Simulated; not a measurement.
CH5AlSi, SMILES `C[Si][AlH2]` (charge 0, multiplicity 3).

Cartesian coordinates (Å):
```xyz
8

C     -1.6726     0.0209     0.1014
Si    -0.1006    -0.9880    -0.2327
Al     2.1151    -0.0945    -0.1446
H     -2.2247    -0.3839     0.9521
H     -2.3369     0.0106    -0.7652
H     -1.4111     1.0587     0.3228
H      3.3245    -1.0616    -0.4459
H      2.3062     1.4377     0.2121
```
Charge 0, spin multiplicity 3.

Problem. Give the CASSCF energy and the corrected energy for frozen-core SC-NEVPT2@CASSCF(2e,2o)/cc-pVTZ // B3LYP-D3(BJ)/def2-TZVP run with an electronic-structure code.

Solution. 
A triplet with two electrons in two orbitals is a single configuration, so each active orbital holds one electron and CASSCF reduces to ROHF. The CASSCF energy is -571.6011 Ha and the corrected energy comes out as -571.9454 Ha.
